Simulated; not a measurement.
The numbers below are computed, except where a source is named.
All-electron atom: Ra LXXXVIII in 1s1.

Level of theory: Dirac Kohn-Sham, PBE, spin-unpolarised, spherical densities, finite nucleus; Fermi nuclear charge, rms radius 5.7211 fm (a radial shooting solver on a logarithmic mesh with Libxc functionals).

Energy parts (eV):
part                      energy
total                 -119007.90
kinetic                154458.36
electron-nucleus      -273614.49
Hartree                   902.81
exchange-correlation     -754.58

Orbitals (lengths in bohr, moments of r in powers of bohr; r(max) is where P^2 peaks; r(90%) holds 90 % of the orbital's charge):
| orbital | occ. | eigenvalue (eV) | r(max) | <r^2> | r(90%) | small-component weight |
|---|---|---|---|---|---|---|
| 1s1/2 | 1 | -118298.1 | 0.008729 | 0.0002904 | 0.0266 | 1.16e-01 |
| 2s1/2 | 0 | -30285.26 | 0.04995 | 0.003933 | 0.0899 | 2.98e-02 |
| 2p1/2 | 0 | -30226.60 | 0.03540 | 0.002643 | 0.0769 | 2.98e-02 |
| 2p3/2 | 0 | -26604.50 | 0.04329 | 0.003623 | 0.0883 | 2.62e-02 |

The highest occupied level is 1s1/2 at -118298 eV. Summed over all electrons, <r^2> = 0.0002904 bohr^2, which gives a Langevin (diamagnetic) susceptibility term of -0.00023 x 10^-6 cm^3/mol. The density falls to 0.001 e/bohr^3 at r = 0.10 bohr.

Time and hardware: the run behind this needed 0.04 s (wall time) on one thread (processor not recorded).
